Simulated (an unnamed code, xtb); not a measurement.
One start relaxed at several levels (xtb for GFN2-xTB, else the unnamed code in def2-TZVP; the unnamed code runs restricted): Al2Cl4, start arrangement: direct bond, ends eclipsed.

```xyz
6

Al    -0.3739    -0.7926    -0.8343
Al     0.3739     0.7926     0.8343
Cl    -0.8204    -0.1023    -2.9072
Cl    -0.6166    -2.9437    -0.2990
Cl     0.6166     2.9437     0.2990
Cl     0.8204     0.1023     2.9072
```
Charge 0, spin multiplicity 1.

Bonds are judged by distance (1.2 times the sum of covalent radii, 1.32 for bridging hydrogen, 1.5 where pieces are held stiffly; atoms across a flat four-ring of two O, N, S or halogen bridges, and doubly bridged s-block atoms, are not joined).

| level | first stationary point | lowering from it (kcal/mol) | final structure | point group | Al–Al bonds (Å) | Al–Cl bonds (Å) | lowest mode (cm⁻¹) | rough cost (core-s, shared machine) |
|---|---|---|---|---|---|---|---|---|
| GFN2-xTB | very flat minimum (lowest mode 5 cm⁻¹; its symmetry is not resolved) | 0.0 | network as at the start; planar, 5 bonds (2 Al with 3 neighbours, 4 Cl with 1 neighbour) [Cl][Al]([Cl])[Al]([Cl])[Cl] | D2h | 2.517 | 2.034 | 5 | - |
| PBE0-D3(BJ) | not proven a minimum (small imaginary modes left: 10i cm⁻¹) | 0.0 | network as at the start; planar, 5 bonds (2 Al with 3 neighbours, 4 Cl with 1 neighbour) [Cl][Al]([Cl])[Al]([Cl])[Cl] | D2h | ? | ? | 10i | 300 |

Task: Estimate the withheld PBE0-D3(BJ) entries.

Result: 
- PBE0-D3(BJ), Al–Al bonds (Å): 2.549
- PBE0-D3(BJ), Al–Cl bonds (Å): 2.088

PBE0-D3(BJ): Another start of this set ends 0.51 kcal/mol lower at this level (three-dimensional, 5 bonds (2 Al with 3 neighbours, 4 Cl with 1 neighbour); that end against this one: another conformation, Cl–Al–Al–Cl torsions 90° against 0/180°; D2d).
